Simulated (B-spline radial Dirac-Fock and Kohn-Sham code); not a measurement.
# Radiative decay of the M3 hole in Am

System: the Am atom, configuration [Rn] 5f9 (an excited configuration).

Input of the calculation (task.json; shells as n, l, electrons):

```json
{"items": [{
  "Z": 95,
  "q": 0,
  "cfg": [[1, 0, 2], [2, 0, 2], [2, 1, 6], [3, 0, 2], [3, 1, 6], [3, 2, 10], [4, 0, 2], [4, 1, 6], [4, 2, 10], [4, 3, 14], [5, 0, 2], [5, 1, 6], [5, 2, 10], [5, 3, 9], [6, 0, 2], [6, 1, 6]],
  "A": 243,
  "rrms": 5.9048,
  "do": ["binding", "quiet", "decay"],
  "holes": ["K", "L1", "L2", "L3", "M1", "M2", "M3", "M4", "M5", "N1", "N2", "N3", "N4", "N5", "N6", "N7"]
}]}
```

Run with: `python xray_run.py task.json out`

Calculated with an atomic code on a B-spline grid, using a relativistic independent-particle model: LDA orbitals of the hole state, radiative multipoles to third order, Auger rates from the Coulomb interaction with a continuum orbital, Dirac-Fock energies.

```
 line  multipole  energy (eV)  width (meV)  share (%)
M3-M4         E1        609.6        0.172      0.102
M3-M5         E1        814.3         3.96       2.33
M3-N1         E1       3081.1         26.3       15.5
M3-N2         E2       3259.5       0.0933     0.0550
M3-N3         E2       3537.5       0.0790     0.0466
M3-N4         E1       3820.8         12.4       7.34
   Mγ         E1       3871.4         92.6       54.6
M3-N6         E2       4246.1        0.242      0.143
M3-N7         E2       4259.2         1.44      0.848
M3-O1         E1       4336.0         6.85       4.04
M3-O4         E1       4584.3         2.78       1.64
M3-O5         E1       4594.4         21.1       12.5
M3-P1         E1       4651.3         1.31      0.773
M3-O7         E2       4705.7       0.0613     0.0362
```

The listed lines hold 100.0 % of the radiative rate. The radiative width is 0.169 eV in the length form and 0.169 eV in the velocity form; the two differ because the transition energies are not eigenvalue differences of the potential that gave the orbitals.
